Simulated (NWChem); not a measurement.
System: InH₃SF₂; SMILES of its parts S.[InH]([F])[F]

Parts of the log:

```
             Northwest Computational Chemistry Package (NWChem) 7.3.0
             --------------------------------------------------------

                             Geometry "geometry" -> ""
                             -------------------------

 Output coordinates in angstroms (scale by  1.889725989 to convert to a.u.)

  No.       Tag          Charge          X              Y              Z
 ---- ---------------- ---------- -------------- -------------- --------------
    1 In                  49.0000    -0.25659100     0.59347000     0.00000000
    2 H                    1.0000    -1.71216900     1.48759200     0.00000000
    3 F                    9.0000     0.95722600     0.28569100     1.57067300
    4 F                    9.0000     0.95722600     0.28569100    -1.57067300
    5 S                   16.0000    -0.12574100    -2.17744900     0.00000000
    6 H                    1.0000     0.70760000    -1.68786300     0.98383800
    7 H                    1.0000     0.70760000    -1.68786300    -0.98383800

 Effective nuclear repulsion energy (a.u.)     504.4342611864

                                 NWChem DFT Module
                                 -----------------

 Summary of "ao basis" -> "ao basis" (spherical)
 ------------------------------------------------------------------------------
       Tag                 Description            Shells   Functions and Types
 ---------------- ------------------------------  ------  ---------------------
 In                        def2-svpd                12       32   5s4p3d
 H                         def2-svpd                 4        8   2s2p
 F                         def2-svpd                 9       23   4s3p2d
 S                         def2-svpd                11       27   5s4p2d

            General Information
            -------------------
          SCF calculation type: DFT
          Wavefunction type:  closed shell.
          No. of atoms     :     7
          No. of electrons :    58
           Alpha electrons :    29
            Beta electrons :    29
          Charge           :     0
          Spin multiplicity:     1
          Use of symmetry is: off; symmetry adaption is: off
          Maximum number of iterations: 150
          AO basis - number of functions:   129
                     number of shells:    53
          Convergence on energy requested:  1.00D-06
          Convergence on density requested:  1.00D-05
          Convergence on gradient requested:  5.00D-04

              XC Information
              --------------
          PerdewBurkeErnzerhof Exchange Functional  1.000
            Perdew 1991 LDA Correlation Functional  1.000 local
           PerdewBurkeErnz. Correlation Functional  1.000 non-local

             Grid Information
             ----------------
          Grid used for XC integration:  medium
          Radial quadrature: Mura-Knowles
          Angular quadrature: Lebedev.
          Tag              B.-S. Rad. Rad. Pts. Rad. Cut. Ang. Pts.
          ---              ---------- --------- --------- ---------
          In                  1.55      123          13.0       590
          H                   0.35       45          13.0       434
          F                   0.50       49          12.0       434
          S                   1.00       88          13.0       590
          Grid pruning is: on
          Number of quadrature shells:   444
          Spatial weights used:  Erf1

      Superposition of Atomic Density Guess
      -------------------------------------

 Sum of atomic energies:        -815.49271338

      Non-variational initial energy
      ------------------------------

 Total energy =    -786.791493
 1-e energy   =   -1694.884478
 2-e energy   =     641.685451
 HOMO         =      -0.347596
 LUMO         =      -0.036723

   convergence    iter        energy       DeltaE   RMS-Dens  Diis-err
 ---------------- ----- ----------------- --------- --------- ---------
 d= 0,ls=0.0,diis     1   -789.0680983449 -1.06D+03  2.86D-02  1.43D+00
 d= 0,ls=0.0,diis     2   -786.6902142812  2.38D+00  2.09D-02  2.57D+01
 d= 0,ls=0.0,diis     3   -789.2427023177 -2.55D+00  2.74D-03  8.94D-02
 d= 0,ls=0.0,diis     4   -789.2462643846 -3.56D-03  1.66D-03  4.25D-02
 d= 0,ls=0.0,diis     5   -789.2533456691 -7.08D-03  3.89D-04  1.12D-03
  Resetting Diis
 d= 0,ls=0.0,diis     6   -789.2534732016 -1.28D-04  1.34D-04  1.80D-04
 d= 0,ls=0.0,diis     7   -789.2535013013 -2.81D-05  5.73D-05  8.56D-06
 d= 0,ls=0.0,diis     8   -789.2534985064  2.79D-06  3.23D-05  3.63D-05
 d= 0,ls=0.0,diis     9   -789.2535025217 -4.02D-06  8.35D-06  1.37D-06
 d= 0,ls=0.0,diis    10   -789.2535026962 -1.74D-07  1.89D-06  6.51D-08

         Total DFT energy =     -789.253502696166
      One electron energy =    -1696.873940567243
           Coulomb energy =      705.211767084585
    Exchange-Corr. energy =      -63.998863677099
 Nuclear repulsion energy =      266.407534463591

 Numeric. integr. density =       57.999998022720

                       DFT Final Molecular Orbital Analysis
                       ------------------------------------

 Vector   27  Occ=2.000000D+00  E=-2.997392D-01
              MO Center=  9.2D-01,  2.9D-01, -3.6D-07, r^2= 3.0D+00
   Bfn.  Coefficient  Atom+Function         Bfn.  Coefficient  Atom+Function
  ----- ------------  ---------------      ----- ------------  ---------------
    47      0.392639  3 F  pz                70      0.392639  4 F  pz
    50     -0.261939  3 F  pz                73     -0.261939  4 F  pz
    45     -0.255639  3 F  px                68      0.255639  4 F  px
    48      0.166665  3 F  px                71     -0.166665  4 F  px
    21      0.095682  1 In d  1              53     -0.086773  3 F  pz

 Vector   28  Occ=2.000000D+00  E=-2.986287D-01
              MO Center=  5.7D-01,  3.7D-01,  4.0D-07, r^2= 3.7D+00
   Bfn.  Coefficient  Atom+Function         Bfn.  Coefficient  Atom+Function
  ----- ------------  ---------------      ----- ------------  ---------------
    45      0.398464  3 F  px                68      0.398464  4 F  px
    48     -0.260148  3 F  px                71     -0.260148  4 F  px
    33     -0.175189  2 H  s                 20     -0.168227  1 In d  0
     4     -0.143163  1 In s                  3     -0.119246  1 In s
    47     -0.106688  3 F  pz                70      0.106688  4 F  pz

 Vector   29  Occ=2.000000D+00  E=-2.798094D-01
              MO Center=  1.8D-01, -1.2D+00, -1.8D-08, r^2= 4.0D+00
   Bfn.  Coefficient  Atom+Function         Bfn.  Coefficient  Atom+Function
  ----- ------------  ---------------      ----- ------------  ---------------
    99      0.490590  5 S  py                96      0.355401  5 S  py
    46     -0.242824  3 F  py                69     -0.242824  4 F  py
    93      0.201076  5 S  py                49      0.159640  3 F  py
    72      0.159640  4 F  py                98     -0.147131  5 S  px
    95     -0.114300  5 S  px                33     -0.107177  2 H  s

 Vector   30  Occ=0.000000D+00  E=-8.911081D-02
              MO Center= -4.2D-01,  5.0D-01, -3.1D-10, r^2= 5.0D+00
   Bfn.  Coefficient  Atom+Function         Bfn.  Coefficient  Atom+Function
  ----- ------------  ---------------      ----- ------------  ---------------
     4      1.003926  1 In s                  3      0.706769  1 In s
    34     -0.414459  2 H  s                  1     -0.377226  1 In s
    33     -0.305638  2 H  s                 44     -0.221198  3 F  s
    67     -0.221198  4 F  s                 99     -0.194981  5 S  py
    15      0.170278  1 In px                47     -0.162999  3 F  pz

 Vector   31  Occ=0.000000D+00  E=-6.143936D-02
              MO Center= -3.8D-01,  7.1D-01, -6.3D-09, r^2= 5.4D+00
   Bfn.  Coefficient  Atom+Function         Bfn.  Coefficient  Atom+Function
  ----- ------------  ---------------      ----- ------------  ---------------
    13      0.501527  1 In py                15      0.386755  1 In px
    16      0.335836  1 In py                12      0.302746  1 In px
     4      0.205585  1 In s                 98     -0.202548  5 S  px
    91     -0.186970  5 S  s                  5      0.170930  1 In s
    32     -0.140982  1 In d  2              44     -0.133280  3 F  s

 Vector   32  Occ=0.000000D+00  E=-4.027059D-02
              MO Center= -1.0D-01, -2.0D+00,  7.1D-09, r^2= 3.5D+00
   Bfn.  Coefficient  Atom+Function         Bfn.  Coefficient  Atom+Function
  ----- ------------  ---------------      ----- ------------  ---------------
   100      0.524517  5 S  pz               115     -0.342837  6 H  s
   123      0.342837  7 H  s                114     -0.327780  6 H  s
   122      0.327780  7 H  s                 97      0.267277  5 S  pz
   112      0.239846  5 S  d  1             103      0.224376  5 S  pz
   107      0.162590  5 S  d  1              31      0.156099  1 In d  1

     Multipole analysis of the density
     ---------------------------------

     L   x y z        total         alpha         beta         nuclear
     -   - - -        -----         -----         ----         -------
     0   0 0 0      0.000000    -29.000000    -29.000000     58.000000

[...]

 DFT Linear Response polarizability / au
 Frequency  =       0.0000000 / au
              X              Y              Z
 -----------------------------------------------
 X      57.6756968     -6.7258323      0.0000005
 Y      -6.7258240     75.4989100     -0.0000001
 Z       0.0000005     -0.0000001     55.6518440
 -----------------------------------------------
 Eigenvalues =      55.4224678     77.7521389     55.6518440
 Isotropic   =      62.9421502
 Anisotropic =      22.2158711
 -----------------------------------------------

 Magnetic Dipole Response Matrix (nonzero elements):

 Exiting AOResponse driver routine
```

Level: PBE/def2-SVPD with def2 effective core potentials on In. Coordinates come from a PBE-D3(BJ)/def2-SVP optimisation. def2 effective core potentials on In; no spin-orbit coupling.

Problem. Write an input that gives this output.

Solution. One answer among several that fit: the input that was run:
```
start job
memory heap 200 mb stack 900 mb global 1100 mb
geometry units angstroms noautosym nocenter noautoz
  In    -0.256591     0.593470     0.000000
  H     -1.712169     1.487592     0.000000
  F      0.957226     0.285691     1.570673
  F      0.957226     0.285691    -1.570673
  S     -0.125741    -2.177449     0.000000
  H      0.707600    -1.687863     0.983838
  H      0.707600    -1.687863    -0.983838
end
basis spherical
  In library def2-svpd
  H library def2-svpd
  F library def2-svpd
  S library def2-svpd
end
ecp
  In library def2-ecp
end
dft
  xc xpbe96 cpbe96
  iterations 150
end
property
  response 1 0.0
end
task dft property
```
